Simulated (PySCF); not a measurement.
## C4H2Li2: core ionisation energies

Species: (LiCCH)2 ring, C4H2Li2.
Structure used (PBE0-D3(BJ)/def2-SVP), in Å, numbered top down from 1:
```xyz
8
C4H2Li2 angstrom
Li     0.7289    0.4122   -0.9624
C      1.1540    0.2969    1.0728
C      2.2740    0.7592    0.8229
Li    -0.7336   -0.4084    0.9639
C     -1.1551   -0.2942   -1.0793
C     -2.2722   -0.7604   -0.8225
H      3.2714    1.1553    0.7136
H     -3.2674   -1.1607   -0.7091
```

Theory: delta-SCF UKS SCAN, pcX-2 on the ionised atom, pcseg-1 elsewhere, spin-free X2C (PySCF 2.14.0). These are vertical core ionisation energies against the vacuum level, from separate self-consistent calculations with and without the core hole.

Task: What binding energy does each computed site have?

Result: 
```
atom(s)   bonded to  level  binding energy (eV)  above the level's lowest (eV)  count
  C3/C6     C and H   C 1s               289.67                          +0.41      2
  C2/C5  C and 2 Li   C 1s               289.26                           0.00      2
Li1/Li4         2 C  Li 1s                62.43                           0.00      2
```

The listed C 1s values span 0.41 eV, from C2/C5 (bonded to C and 2 Li) to C3/C6 (bonded to C and H).

Task: Which photon wavelength matches the C 1s of C2/C5 threshold?

Result: λ = hc/E = 12398.42 eV Å / 289.26 eV = 42.863 Å.

Task: Which effective nuclear charge Zeff reproduces each element's mean 1s value in the hydrogen-like formula E = 13.606 eV × Zeff²?

Result: Li (Z = 3): mean 62.4 eV, Zeff = 2.14, Z − Zeff = 0.86; C (Z = 6): mean 289.5 eV, Zeff = 4.61, Z − Zeff = 1.39. Means run over the listed sites, weighted by atom count.

The first atom of each set that the bonding makes equivalent was ionised and stands for the set. The unrestricted hole states depart most from a pure doublet (⟨S²⟩ = 0.75; over 0.85 named) for C 1s of C2/C5 (0.88), which makes this value less certain. The structure is a single PBE0-D3(BJ)/def2-SVP conformer in the gas phase; no vibrational or solvent corrections.

The run took 7.6 s on one thread, Arm Neoverse V2 (shared host).
